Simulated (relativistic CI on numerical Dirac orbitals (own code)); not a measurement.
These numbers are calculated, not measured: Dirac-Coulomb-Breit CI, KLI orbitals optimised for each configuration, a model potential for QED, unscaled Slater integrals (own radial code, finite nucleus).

The strongest absorption lines from the ground level of an ion, among the configurations computed and to levels below about 169 eV (vacuum wavelength in Å, gf): 82.800 (0.85), 84.780 (0.48), 86.531 (0.38), 87.412 (0.19), 87.582 (0.19), 89.764 (0.37), 91.483 (0.21), 93.778 (0.11).

(1) Which ion is it?
A. Cf24+
B. Cf22+
C. Fm26+
D. No28+

Results:

(1) A. Cf24+ has 74 electrons and the ground level 5s2.5p6.5d6 3F_4; the strongest line goes to 5s2.5p6.5d5.5f 3G°_5. The pattern of lines fixes the number of electrons, and along that sequence the line energies rise steadily with the charge (about as its square where n changes within one kind of shell, about linearly where n is kept but much faster in heavy ions where fine structure, which grows about as Z⁴, sets the gap, and irregularly where shells cross), which fixes Z. Configurations outside the model, such as inner-shell arrays, can give stronger lines. At this charge energies of transitions that change n are usually good to better than 1 %, and those within a shell (Δn = 0) to a few per cent. Terms inside the open d or f shell come out 10 to 20 % too wide with unscaled integrals.

LS names give the leading component of a level, which can be under half, so a name can repeat, a term be missing and a line seem to break the LS rules.

The run behind this took 1.7 s on one thread (processor not recorded).
